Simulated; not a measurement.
Reactions of C$_{2}$H$_{7}$NOSi (`CC(=O)[SiH2]N`).

Gas-phase electronic energies from the program, PBE0-D4/def2-TZVP geometries. CCSD(T)/CBS adds triple-zeta CCSD(T) − MP2 to the extrapolated MP2 energy (def2 sets, frozen cores). This one scheme is used for every species, atoms too. Functionals use def2-TZVPP. Open shells (•) are unrestricted, without spin–orbit coupling. Spin–orbit coupling would lower the free atoms: a little for C, O, Si. def2 core potentials past Kr. For Se, Te outer-core shells are correlated without core-valence functions, so the limit isn't a true one: a few kJ/mol of doubt a bond, and 10 to 20 or more in all where bonds break to atoms. Scalar relativity is left out up to krypton. Each species was taken in one conformer, which may not be the lowest.

| reaction | B2PLYP (eV) | CCSD/CBS(def2) (eV) | ωB97M-V (eV) | PBE0-D4 (eV) |
| --- | --- | --- | --- | --- |
| `CC(=O)[SiH2]N` + `C[SeH]` → `C[Se]C(C)=O` + `N[SiH3]` | -0.19 | -0.11 | -0.12 | -0.19 |
| `CC(=O)[SiH2]N` + `OCO` → `N[SiH2]OCO` + `CC=O` | -1.27 | -1.26 | -1.23 | -1.15 |
| `CC(=O)[SiH2]N` + H₂Se → `N[SiH2]C(=O)[SeH]` + CH₄ | -0.41 | -0.28 | -0.31 | -0.39 |
| `CC(=O)[SiH2]N` → 2 C• + 7 H• + N• + O• + Si• | 46.30 | 46.03 | 46.93 | 46.73 |
| `CC(=O)[SiH2]N` → `C[SiH2]C(N)=O` | -0.12 | -0.02 | -0.12 | -0.21 |
| `CC(=O)[SiH2]N` + H₂Te → `N[SiH2][TeH]` + `CC=O` | -0.84 | -0.87 | -0.80 | -0.88 |
| `CC(=O)[SiH2]N` → `C[Si@H]1O[C@@H]1N` | 0.50 | 0.49 | 0.43 | 0.36 |
| `CC(=O)[SiH2]N` → `CC=O` + `N[SiH]` | 1.34 | 1.43 | 1.38 | 1.52 |
| `CC(=O)[SiH2]N` + `CC(=O)O` → `CC(=O)OC(C)=O` + `N[SiH3]` | 0.04 | 0.11 | 0.06 | 0.08 |
| `CC(=O)[SiH2]N` → `N[SiH2]C=O` + `[CH2]` (triplet) | 4.76 | 4.73 | 4.89 | 4.86 |

(1) Give the CCSD(T)/CBS values in the same order. (Estimate.)

Largest T1 diagnostic: 0.015, for `CC(=O)OC(C)=O`.

Results:

(1) The program gave: -0.15, -1.23, -0.36, 46.75, -0.04, -0.86, 0.45, 1.45, 0.10, 4.86 eV.

Wall times of runs on species here (3 to 13 atoms): PBE0-D4/def2-TZVPP single point (19 runs), 0.25 to 8 s each on 2 to 4 threads, plus one NVIDIA H100 GPU for one of the runs; PBE0-D4/def2-TZVP vibrational analysis (14 runs), 1.5 s to 2.7 min each on 2 to 4 threads, plus one NVIDIA H100 GPU for one of the runs. They ran on various AMD EPYC, Arm Neoverse and Intel Xeon processors (where recorded). Some hosts and some GPUs were shared, so the times are rough. The program was a development build.
